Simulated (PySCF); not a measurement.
One molecule, one basis, several functionals.

CH7ClGeSi.
InChI=1S/CH7ClGeSi/c2-1-4-3/h1,4H2,3H3

Torsions of this conformer, `[Cl:1][CH2:2][SiH2:3][GeH3:4]`: Cl1–C2–Si3–Ge4 -53°.

PySCF, pcSseg-2 basis, density fitting, gas phase, PBE0-D3(BJ)/def2-SVP geometry. One functional is left out:

```tsv
functional	exact exchange (%)	HOMO energy (eV)	LUMO energy (eV)	dipole moment (D)
B97-D	0	-6.88	-1.06	1.606
BLYP	0	-6.75	-1.06	1.579
BP86	0	-6.98	-1.20	1.578
LDA	0	-6.99	-1.35	1.588
OPBE	0	-6.87	-1.04	1.526
PBE	0	-6.88	-1.17	1.554
B3LYP	20	-7.95	-0.54	1.659
B97-2	21	-7.93	-0.32	1.655
PBE0	25	-8.17	-0.31	1.651
BHandHLYP	50	-9.25	0.48	1.766
```

Predict the row of mPW1PW91 (25 % exact exchange) by straight lines through the other rows, and check it.

```
         property   line  computed  computed − line  PBE0 (25 %), for comparison
 HOMO energy (eV)  -8.11     -8.20            -0.09                        -8.17
 LUMO energy (eV)  -0.31     -0.32            -0.01                        -0.31
dipole moment (D)  1.667     1.653           -0.014                        1.651
```

Which of these properties follows the share of exact exchange most closely, and which least?

Most closely the HOMO energy, least the dipole moment; the correlations over the tabulated rows are HOMO energy -0.996, LUMO energy 0.984, dipole moment 0.948. The HOMO energy moves by -0.482 eV for every 10 %. Functionals with the same share still differ in their other parts: at 0 % BLYP and LDA differ by 0.24 eV in it.

Cost: 11 timed runs behind this (inputs of 11 atoms) took 34 to 44 s of wall time each (median 39 s), on one thread of Arm Neoverse V1. Among them: BHandHLYP/pcSseg-2 NMR shielding, 34 s; PBE0/pcSseg-2 NMR shielding, 34 s; mPW1PW91/pcSseg-2 NMR shielding, 34 s; BLYP/pcSseg-2 NMR shielding, 44 s; OPBE/pcSseg-2 NMR shielding, 44 s; BP86/pcSseg-2 NMR shielding, 44 s. Each time covers all that its run computed. The hosts were shared with other jobs.
